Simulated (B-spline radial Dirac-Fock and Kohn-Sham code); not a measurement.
# Form factor and incoherent scattering function of Lr⁶⁶⁺

System: the Lr⁶⁶⁺ ion, 1s2 2s2 2p6 3s2 3p6 3d10 4s2 4p6 4d1.

Input of the calculation (task.json; shells as n, l, electrons):

```json
{"items": [{
  "Z": 103,
  "q": 66,
  "cfg": [[1, 0, 2], [2, 0, 2], [2, 1, 6], [3, 0, 2], [3, 1, 6], [3, 2, 10], [4, 0, 2], [4, 1, 6], [4, 2, 1]],
  "A": 266,
  "rrms": 5.9465,
  "do": ["scatter"],
  "s": [0.0, 0.05, 0.1, 0.15, 0.2, 0.25, 0.3, 0.35, 0.4, 0.45, 0.5, 0.6, 0.7, 0.8, 0.9, 1.0, 1.1, 1.2, 1.4, 1.6, 1.8, 2.0, 2.5, 3.0, 3.5, 4.0, 5.0, 6.0],
  "pz": [0, 0.1, 0.2, 0.3, 0.4, 0.5, 0.6, 0.8, 1.0, 1.2, 1.4, 1.6, 1.8, 2.0, 2.5, 3.0, 4.0, 5.0, 7.0, 10.0, 15.0, 20.0, 30.0, 40.0, 60.0, 100.0],
  "hv_scatter": [1000, 2000, 10000, 17479.3, 20000, 30000, 200000, 1000000]
}]}
```

Command: `python xray_run.py task.json out`

The computed values come from an atomic code on a B-spline grid: relativistic Hartree-Fock (Dirac-Fock) wave functions, averaged over the configuration. f₀ is the Fourier transform of the spherical electron density, S the Waller-Hartree incoherent function, and s = sin θ/λ. The electron scattering factor follows from the Mott-Bethe formula f_e = 0.023934 Å⁻¹·(Z − f₀)/s².

```tsv
s (Å⁻¹)	f₀	S	f_e (Å)
0	37.000	0.000	–
0.05	36.982	0.018	632.033
0.1	36.927	0.072	158.140
0.15	36.835	0.160	70.382
0.2	36.708	0.284	39.666
0.25	36.546	0.440	25.448
0.3	36.349	0.628	17.725
0.35	36.119	0.846	13.067
0.4	35.856	1.091	10.044
0.45	35.563	1.363	7.971
0.5	35.241	1.659	6.487
0.6	34.514	2.311	4.553
0.7	33.690	3.029	3.385
0.8	32.785	3.795	2.626
0.9	31.813	4.591	2.103
1	30.791	5.404	1.728
1.1	29.736	6.222	1.449
1.2	28.661	7.035	1.236
1.4	26.509	8.626	0.934
1.6	24.429	10.148	0.735
1.8	22.487	11.588	0.595
2	20.722	12.941	0.492
2.5	17.119	15.901	0.329
3	14.451	18.274	0.235
3.5	12.346	20.225	0.177
4	10.573	21.930	0.138
5	7.825	24.860	0.091
6	6.143	27.223	0.064
```

f₀ starts at the number of electrons, 37, and has fallen to half at s ≈ 2.31 Å⁻¹. The sum of ⟨r²⟩ over the electrons is 0.9974 bohr². For an ion f_e diverges as s goes to zero, because of the net charge.
